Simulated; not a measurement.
Ag2+, 45 electrons, occupied as [Ar] 3d10 4s2 4p4 4d9 5p2 (not the ground configuration).

All-electron calculation, Dirac Kohn-Sham, AM05, spin-unpolarised, spherical densities, finite nucleus; open shells fill j = l - 1/2 first; Fermi nuclear charge, rms radius 4.5454 fm. Program: a radial shooting solver on a logarithmic mesh with Libxc functionals.

Energy parts (Ry):
| part | energy |
|---|---|
| total | -10612.46073 |
| kinetic | 11104.18038 |
| electron-nucleus | -25623.40415 |
| Hartree | 4192.82482 |
| exchange-correlation | -286.06178 |

Orbitals (lengths in bohr, moments of r in powers of bohr; <r^-3> diverges for s and p1/2; r(max) is where P^2 peaks; r(90%) holds 90 % of the orbital's charge):
| orbital | occ. | eigenvalue (Ry) | <r> | r(90%) | <r^-3> | r(max) |
|---|---|---|---|---|---|---|
| 1s1/2 | 2 | -1861.638 | 0.03113 | 0.0559 | - | 0.02017 |
| 2s1/2 | 2 | -276.7004 | 0.1347 | 0.209 | - | 0.1142 |
| 2p1/2 | 2 | -257.4689 | 0.1142 | 0.187 | - | 0.08820 |
| 2p3/2 | 4 | -244.6013 | 0.1192 | 0.194 | 3492 | 0.09246 |
| 3s1/2 | 2 | -53.16940 | 0.3686 | 0.543 | - | 0.3331 |
| 3p1/2 | 2 | -45.51094 | 0.3601 | 0.543 | - | 0.3194 |
| 3p3/2 | 4 | -43.23738 | 0.3711 | 0.558 | 627.3 | 0.3293 |
| 3d3/2 | 4 | -29.64362 | 0.3436 | 0.544 | 96.47 | 0.2718 |
| 3d5/2 | 6 | -29.18508 | 0.3471 | 0.549 | 90.81 | 0.2747 |
| 4s1/2 | 2 | -9.75623 | 0.8971 | 1.30 | - | 0.8171 |
| 4p1/2 | 2 | -7.29371 | 0.9533 | 1.40 | - | 0.8508 |
| 4p3/2 | 2 | -6.89386 | 0.9813 | 1.44 | 110.5 | 0.8747 |
| 4d3/2 | 4 | -3.06138 | 1.194 | 1.84 | 11.66 | 0.9845 |
| 4d5/2 | 5 | -3.00719 | 1.207 | 1.86 | 10.89 | 0.9936 |
| 5p1/2 | 2 | -1.37430 | 2.700 | 3.93 | - | 2.376 |
| 5p3/2 | 0 | -1.32834 | 2.773 | 4.03 | 12.74 | 2.446 |

The highest occupied level is 5p1/2 at -18.698 eV. The density falls to 0.001 e/bohr^3 at r = 4.16 bohr. The electron density at the nucleus is 1.453e+05 e/bohr^3.

Timing: the calculation behind this needed 0.13 s (wall time) on one thread (processor not recorded).
